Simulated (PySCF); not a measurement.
# Assigning NMR signals

Atom-mapped SMILES (the numbers label the heavy atoms): `[CH3:1][SiH2:2][C:3](=[O:4])[O:5][C@H:6]1[CH2:7][C:8](=[O:9])[O:10]1`. Hydrogens are named by the atom that carries them. Ha(C7) is cis to O5 on the ring; Ha(Si2) is pro-R; Hb(Si2) is pro-S; Hb(C7) is trans to O5 on the ring.

Method: shielding tensors at PBE0/pcSseg-1 (GIAO), GFN2-xTB structure, in PySCF 2.14.0 with density-fitted response routines (fast rotation and ring inversion assumed for equivalent nuclei, one conformer, isolated molecule, non-relativistic Hamiltonian).

Referencing at the same level of theory: 13C (186.93 ppm), 1H (31.72 ppm) vs TMS.

(1) Assign these signals to the numbered atoms. 13C{1H} NMR (computed): δ 188.2, 169.0, 81.8, 48.4, -8.0.

(2) Assign these signals to the numbered atoms. 1H NMR (400 MHz, computed): δ 7.33 (m, 1H), 4.42 (m, 1H), 4.28 (m, 1H), 3.53 (m, 1H), 3.41 (m, 1H), 0.53 (m, 3H).

## Answers

(1) 
| δ (ppm) | atoms | environment | reason |
| --- | --- | --- | --- |
| 188.2 | C3 | carbonyl carbon | – |
| 169.0 | C8 | ester carbonyl carbon | lone-pair donation from the attached heteroatom keeps it upfield of a ketone carbonyl |
| 81.8 | C6 | sp3 carbon bearing two oxygens | 2 electronegative neighbours deshield it |
| 48.4 | C7 | sp3 CH2 α to a carbonyl | α to the electron-withdrawing carbonyl group |
| -8.0 | C1 | methyl carbon bonded to Si | an electropositive neighbour leaves it electron-rich and shielded |

(2) 
| δ (ppm) | atoms | environment | reason |
| --- | --- | --- | --- |
| 7.33 | H(C6) | hydrogen on an sp3 carbon bearing two oxygens | its carbon carries O, which withdraws density |
| 4.42 | Ha(Si2) | hydrogen on a silicon bonded to 2 C | – |
| 4.28 | Hb(Si2) | hydrogen on a silicon bonded to 2 C | – |
| 3.53 | Hb(C7) | hydrogen on an sp3 CH2 α to a carbonyl | – |
| 3.41 | Ha(C7) | hydrogen on an sp3 CH2 α to a carbonyl | – |
| 0.53 | H(C1) | hydrogen on a methyl carbon bonded to Si | an electropositive neighbour shields it, as in TMS itself |

Shifts are as computed. Against solution values, carbons near 30 ppm lie about +3 ppm off and those near 130 ppm about +5 ppm. Of 1309 compounds with measured shifts, 239 miss one by over three times the rms of a fit or turn the order of signals round; such compounds aren't used in these exercises. No couplings were computed; multiplicities are counted from neighbouring protons, with m where these are inequivalent, close in shift, in a saturated or five-membered ring or joined by F or P, and br s for small geminal =CH2 splittings.

The PBE0/pcSseg-1 NMR shielding run behind this (18 atoms in its input) took 98 s of wall time on one thread of Arm Neoverse N1, with a peak memory of 0.95 GiB. The host was shared with other jobs.
